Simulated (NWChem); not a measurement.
|  | SMILES | formula | geometry optimised at |
|---|---|---|---|
| A | C(=C(F)C)=CF | C4H4F2 | PBE0/def2-SVP |
| B | [OH][Na] | NaOH | PBE0/def2-SVP |
| C | C=C(F)/C=C\F | C4H4F2 | PBE0/def2-SVP |
| D | C=C(F)C(=C)F | C4H4F2 | PBE0/def2-SVP |

Question: Rank by dipole moment, lowest first, as NWChem gives it at B3LYP/def2-SVP. Flexible species stand in one conformer each, which need not be the lowest.

Answer: D (0.00 D), A (2.03 D), C (2.34 D), B (5.56 D)
